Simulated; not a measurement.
Ideal-gas functions of `[CH3][Zr]([Cl])([Cl])[Cl]` at 500 K and 1 bar, from a frequency run at PBE0-D4/def2-TZVP.

Molar mass 212.62 g/mol, point group C3v (symmetry number 3), electronic degeneracy 1, moments of inertia 382.251, 382.284, 539.211 u Å². Harmonic wavenumbers (cm⁻¹, unscaled): 94, 94, 99, 105, 126, 126, 378, 412, 412, 504, 504, 529, 1170, 1401, 1401, 3016, 3110, 3110.

Use S(trans) = R[1.5 ln M + 2.5 ln T − 1.1517]; rotational temperatures θ = 24.2544 K / I; S(rot) = R[ln(√π/σ · √(T³/θAθBθC)) + 1.5]; for each mode x = 1.438777 ν̃/T, S = R[x/(eˣ − 1) − ln(1 − e⁻ˣ)] and H = RT x/(eˣ − 1); 1 cm⁻¹ = 0.0119627 kJ/mol; R = 8.31446 J/(mol·K).

Task: By hand: the entropy, in J/(mol·K).

Result: Translation 186.4. Rotation: θ = 0.0635, 0.0634, 0.045 K, giving 121.4. Vibration, mode by mode: 19.21, 19.21, 18.78, 18.30, 16.80, 16.80, 8.01, 7.37, 7.37, 5.92, 5.92, 5.58, 1.29, 0.75, 0.75, 0.01, 0.01, 0.01, in all 152.1. Electronic 0.0. Sum 459.9 J/(mol·K).

Task: By hand: H − E and G − E in kJ/mol, counted from the electronic energy.

Result: Zero-point energy ½ × 16591 × 0.0119627 = 99.2; thermal vibration 34.5; translation, rotation and pV give 4 RT = 16.6. H − E = 150.3 kJ/mol, and G − E = 150.3 − 500 × 459.9/1000 = -79.6 kJ/mol.

Vibration gives 33 % of the entropy, 109.1 J/(mol·K) of it from the modes under 150 cm⁻¹: soft modes count most, and the harmonic formula is weakest for them.

Wall times of runs on this molecule (8 atoms): PBE0-D4/def2-TZVP relaxation, 33 s; PBE0-D4/def2-TZVP vibrational analysis, 2.4 min. They ran on 4 threads of Arm Neoverse V1. The hosts were shared with other jobs. The program was a development build.
